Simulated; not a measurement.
All-electron atom: Sr4+ in [Ar] 3d9.5 4s2 4p4 5p0.5 (fractional occupations, a model configuration).

Calculated with a radial shooting solver on a logarithmic mesh with Libxc functionals: Dirac Kohn-Sham, LDA (Slater exchange, VWN5 correlation), spin-unpolarised, spherical densities, point nucleus; open shells fill j = l - 1/2 first.

Energy parts (eV):
| part | energy |
|---|---|
| total | -86232.615 |
| kinetic | 88812.808 |
| electron-nucleus | -206259.587 |
| Hartree | 33915.924 |
| exchange-correlation | -2701.761 |

Orbitals (lengths in bohr, moments of r in powers of bohr; <r^-3> diverges for s and p1/2):
orbital  occ.  eigenvalue (eV)  <r^-3>     <r^2>   <1/r>
1s1/2       2        -15970.19       -  0.002071   38.95
2s1/2       2        -2217.798       -   0.03509   8.768
2p1/2       2        -2025.735       -   0.02672   8.747
2p3/2       4        -1957.444    1711   0.02813   8.407
3s1/2       2        -392.5812       -    0.2761   2.947
3p1/2       2        -322.7917       -    0.2788   2.843
3p3/2       4        -312.1431   269.6    0.2904   2.761
3d3/2       4        -189.3207   37.21    0.2897   2.551
3d5/2     5.5        -187.4362   35.79    0.2937   2.530
4s1/2       2         -89.4304       -     1.823   1.068
4p1/2       2         -70.3816       -     2.188  0.9662
4p3/2       2         -68.8539   38.92     2.264  0.9461
4d3/2       0         -40.6626   3.612     3.719  0.7274
4d5/2       0         -40.4826   3.486     3.753  0.7237
5s1/2       0         -33.4088       -     8.824  0.4734
5p1/2     0.5         -27.8211       -     10.99  0.4248
5p3/2       0         -27.4596   9.258     11.26  0.4189
4f5/2       0         -19.4098  0.1186     10.48  0.3913
4f7/2       0         -19.4069  0.1184     10.48  0.3911
6p1/2       0         -14.8052       -     34.24  0.2474
6p3/2       0         -14.6525   3.916     34.90  0.2447

The highest occupied level is 5p1/2 at -27.821 eV. The configuration is held as typed, so some empty levels lie below it. The density falls to 0.001 e/bohr^3 at r = 3.70 bohr.

Timing: the calculation behind this took 0.13 s of wall time on one thread of Arm Neoverse V2. The host was shared with other jobs, which can slow a run.
